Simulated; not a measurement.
```yaml
crystal:
  periodic: [false, false, false]
  atoms:
    - {symbol: Hf, position_ang: [0.202306, 0.396721, 0.006975]}
    - {symbol: C, position_ang: [-0.478603, 1.270967, 2.260373]}
    - {symbol: F, position_ang: [-0.926985, 2.481291, 2.560939]}
    - {symbol: C, position_ang: [-1.385346, 0.296554, 1.810718]}
    - {symbol: C, position_ang: [-0.859742, -1.024217, 1.490285]}
    - {symbol: C, position_ang: [0.525182, -1.313619, 1.702418]}
    - {symbol: C, position_ang: [1.424567, -0.273331, 2.001091]}
    - {symbol: C, position_ang: [0.924209, 1.067894, 2.212918]}
    - {symbol: H, position_ang: [-2.458447, 0.498343, 1.824115]}
    - {symbol: H, position_ang: [-1.553954, -1.825787, 1.231887]}
    - {symbol: H, position_ang: [0.895179, -2.331678, 1.555975]}
    - {symbol: H, position_ang: [2.493221, -0.471996, 2.110514]}
    - {symbol: H, position_ang: [1.593263, 1.884292, 2.496229]}
    - {symbol: C, position_ang: [-0.736840, -1.181925, -1.555941]}
    - {symbol: F, position_ang: [-1.420134, -2.293441, -1.304034]}
    - {symbol: C, position_ang: [-1.445869, 0.036224, -1.768824]}
    - {symbol: C, position_ang: [-0.711519, 1.189101, -2.150282]}
    - {symbol: C, position_ang: [0.708112, 1.136097, -2.270904]}
    - {symbol: C, position_ang: [1.396835, -0.098813, -2.091983]}
    - {symbol: C, position_ang: [0.677006, -1.264794, -1.717277]}
    - {symbol: H, position_ang: [-2.535516, 0.045442, -1.692210]}
    - {symbol: H, position_ang: [-1.242133, 2.128759, -2.325565]}
    - {symbol: H, position_ang: [1.264119, 2.033467, -2.553810]}
    - {symbol: H, position_ang: [2.477940, -0.155221, -2.239901]}
    - {symbol: H, position_ang: [1.173161, -2.230352, -1.593725]}
basis:
  gaussian: {orbitals: def2-TZVP, initial_orbitals: start.molden}
total_charge: 1
magnetization: {spin_polarized: true, initial_magnetization: 1}
hamiltonian: {xc: pbe0, dispersion: d4}
scf: {omitted_lower_state_checks: [starts]}
output: {orbitals: {seedname: orbitals}}
```

The file start.molden holds the orbitals of an earlier run on this structure, at another level or in another basis.

```sh
$ dft run in.yaml --threads 4 --pin off --events-out ev --progress --plain --max-ram 6963MiB
```

Does this run fit into the memory that it is given?

No. It has 534 basis functions, and the program plans for 9 GiB where 7 GiB are given.

Time and hardware: a run of the PBE0-D4/def2-TZVP single point behind this (25 atoms in its input) lasted 15 s of wall time on 4 threads of Arm Neoverse V2. The host was shared, so the time is rough. The program was a development build.
